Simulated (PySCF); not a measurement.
C2H5O2, sextet, geometry from GFN2-xTB of the parent state (a higher spin typed on purpose: the parent is the 2-hydroxyethoxy radical, a doublet in its ground state, so this is an excited state).

Here is a job for PySCF.
```python
from pyscf import gto, scf, mp

mol = gto.Mole()
mol.atom = '''
    O     1.418045   -0.014869    0.725216
    C     0.839682   -0.327337   -0.393728
    C    -0.760296   -0.438107   -0.183920
    O    -1.327442    0.778304    0.086944
    H     0.979204    0.409820   -1.214570
    H     1.088606   -1.350541   -0.748511
    H    -0.936806   -1.079162    0.679755
    H    -1.144424   -0.892227   -1.105899
    H    -1.187717    1.397299   -0.642170
'''
mol.basis = 'def2-sv(p)'
mol.charge = 0
mol.spin = 5
mol.verbose = 4
mol.build()

mf = scf.UHF(mol)
mf.kernel()

pt = mp.MP2(mf)
pt.kernel()
print('E(MP2) = %.10f' % pt.e_tot)
mf.analyze()
```

Problem. What MP2 correlation energy does MP2/def2-SV(P) in PySCF give?

Solution. -0.5446 Eh

Problem. What is the computed number of basis functions (MP2/def2-SV(P))?

Solution. 66

These values belong to the state on which the SCF converged, which isn't shown to be the lowest.
